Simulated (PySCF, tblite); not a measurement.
Isomers of C6H6N (doublet state), one GFN2-xTB conformer each. Single-point energies are computed at B3LYP/pcH-1 (PySCF, gas phase, no added dispersion term), electronic only. GFN2-xTB treats the open shell by occupation alone, and not every SCF solution was tested for stability.

| SMILES | GFN2-xTB relative energy (kJ/mol) |
| --- | --- |
| [CH2]c1ccncc1 | 0.0 |
| C=N[C]1C=CC=C1 | 65.1 |
| C#C[CH][C@H](N)C#C | 379.8 |
| N#C/[C]=C\C1CC1 | 226.8 |

Conformers: `[CH2:1]=[N:2][C:3]1[CH:4]=[CH:5][CH:6]=[CH:7]1` (doublet state) with C1–N2–C3–C4 -45°; `[CH:1]#[C:2][CH:3][C@H:4]([NH2:5])[C:6]#[CH:7]` (doublet state) with C2–C3–C4–N5 -103°, C3–C4–N5–H -63° and 57°; `[N:1]#[C:2]/[C:3]=[CH:4]\[CH:5]1[CH2:6][CH2:7]1` (doublet state) with C3–C4–C5–C6 146°.

Question: What does B3LYP/pcH-1 give for the same structures?

Answer: 
| SMILES | B3LYP/pcH-1 E (Eh) | B3LYP/pcH-1 (kJ/mol) | GFN2-xTB (kJ/mol) | point group |
| --- | --- | --- | --- | --- |
| [CH2]c1ccncc1 | -286.96846 | 0.0 | 0.0 | C2v |
| C=N[C]1C=CC=C1 | -286.92527 | 113.4 | 65.1 | C1 |
| N#C/[C]=C\C1CC1 | -286.88746 | 212.7 | 226.8 | Cs |
| C#C[CH][C@H](N)C#C | -286.83116 | 360.5 | 379.8 | C1 |

Both levels put the same isomer lowest; measured from each level's own lowest isomer, the values differ by up to 48.3 kJ/mol (C=N[C]1C=CC=C1: 65.1 against 113.4). As drawn, the highest has an N–H bond, which the lowest lacks.

Question: What happens when harmonic zero-point energies from GFN2-xTB frequencies are added?

Answer: 
| SMILES | ZPE (kJ/mol) | electronic (kJ/mol) | with ZPE (kJ/mol) |
| --- | --- | --- | --- |
| [CH2]c1ccncc1 | 261.1 | 0.0 | 0.0 |
| C=N[C]1C=CC=C1 | 258.1 | 113.4 | 110.3 |
| N#C/[C]=C\C1CC1 | 257.5 | 212.7 | 209.1 |
| C#C[CH][C@H](N)C#C | 247.3 | 360.5 | 346.7 |

The zero-point energies span 13.8 kJ/mol. The order is unchanged.

Wall time of the runs with 13 atoms in the input: PySCF (4 runs), 42 to 68 s each. They ran on one thread of Arm Neoverse V2 or Intel Xeon at 2.7 GHz. Each time covers all that its run computed. The hosts were shared with other jobs, which can slow a run.
